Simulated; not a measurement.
BFH6Si2 (`FB[SiH2][SiH3]`). Charge 0, multiplicity 1.

```json
{"atom": "F1", "x (Å)": "-2.4212", "y (Å)": "-0.8280", "z (Å)": "1.2161"}
{"atom": "B2", "x (Å)": "-1.9349", "y (Å)": "-0.2099", "z (Å)": "0.1537"}
{"atom": "Si3", "x (Å)": "-0.2336", "y (Å)": "0.8839", "z (Å)": "0.2956"}
{"atom": "Si4", "x (Å)": "1.5547", "y (Å)": "-0.4933", "z (Å)": "-0.3469"}
{"atom": "H5", "x (Å)": "-2.5265", "y (Å)": "-0.3811", "z (Å)": "-0.8796"}
{"atom": "H6", "x (Å)": "0.0170", "y (Å)": "1.3878", "z (Å)": "1.6745"}
{"atom": "H7", "x (Å)": "-0.2848", "y (Å)": "2.0377", "z (Å)": "-0.6459"}
{"atom": "H8", "x (Å)": "1.3295", "y (Å)": "-1.0099", "z (Å)": "-1.7237"}
{"atom": "H9", "x (Å)": "2.8344", "y (Å)": "0.2639", "z (Å)": "-0.3244"}
{"atom": "H10", "x (Å)": "1.6654", "y (Å)": "-1.6510", "z (Å)": "0.5804"}
```

Problem. List the harmonic frequencies (cm⁻¹, unscaled) at PBE0-D4/def2-TZVP. (An estimate is asked.)

Solution. Computed: 45, 89, 117, 245, 356, 418, 456, 518, 623, 680, 709, 802, 875, 920, 939, 942, 1105, 1313, 2203, 2213, 2215, 2227, 2228, 2573.

Problem. Is this a minimum?

Solution. Yes, all 24 modes are real.

Problem. Give the ideal-gas thermochemistry at 298.15 K and 1 bar (rigid rotor, harmonic oscillator; point group C1, symmetry number 1).

Solution. Zero-point energy 148.4 kJ/mol; H(298) − E = 170.4 kJ/mol; entropy 357.3 J/(mol·K), of which translation 165.3, rotation 113.0, vibration 79.0; G(298) − E = 63.9 kJ/mol. Modes under 100 cm⁻¹ are hindered rotations or soft bends, so the harmonic entropy is rough.

Wall times of runs on this molecule (10 atoms): PBE0-D4/def2-TZVP relaxation, 46 s; PBE0-D4/def2-TZVP vibrational analysis, 2.8 min. They ran on 2 threads of Arm Neoverse V1. The hosts were shared, so the times are rough. The program was a development build.
